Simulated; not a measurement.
Consider the substitution at a C–C bond: `C[CH2][Zn][NH2]` + `[NH2][Ga]([Cl])[Cl]` → `C[NH][Ga]([Cl])[Cl]` + `[CH3][Zn][NH2]`.

Calculated with an electronic-structure code (gas phase, PBE0-D4/def2-TZVP geometries, no zero-point term in ΔE). CCSD(T)/CBS adds triple-zeta CCSD(T) − MP2 to the extrapolated MP2 energy (def2 sets, frozen cores). Functionals use def2-TZVPP. HSE06 is defined as in plane-wave codes. For Ga outer-core shells are correlated without core-valence functions, which leaves a few kJ/mol of doubt a bond. Scalar relativity is left out up to krypton. Each species was taken in one conformer, which may not be the lowest.

| level | ΔE (kJ/mol) |
| --- | --- |
| BLYP-D4 | 14.6 |
| HSE06-D4 | 18.1 |
| CAM-B3LYP-D4 | 16.1 |
| PBE | 18.1 |

(1) What does CCSD(T)/CBS give? (Estimate.)

Largest T1 diagnostic among the species: 0.014.

Results:

(1) The program gave: +19.2 kJ/mol. The listed levels differ from it by -4.6, -1.1, -3.1, -1.1 kJ/mol.

At CCSD(T), def2-SVP lies −4.3 kJ/mol from the extrapolated value and def2-TZVPP −1.1 kJ/mol. Leaving LDA and LC-ωPBE aside and taking each functional with its dispersion term where it has one, the values, not all of them listed here, spread over 5.0 kJ/mol, from BLYP-D4 to PBE-QIDH.

Wall-clock times of runs on species here (6 to 11 atoms): BLYP-D4/def2-TZVPP single point (4 runs), 1.1 to 2.4 s each; CCSD(T)/def2-TZVPP single point (2 runs), 55 s to 3 min each. They ran on 4 threads of Arm Neoverse V1 or Arm Neoverse V2. The hosts were shared, and the program was a development build.
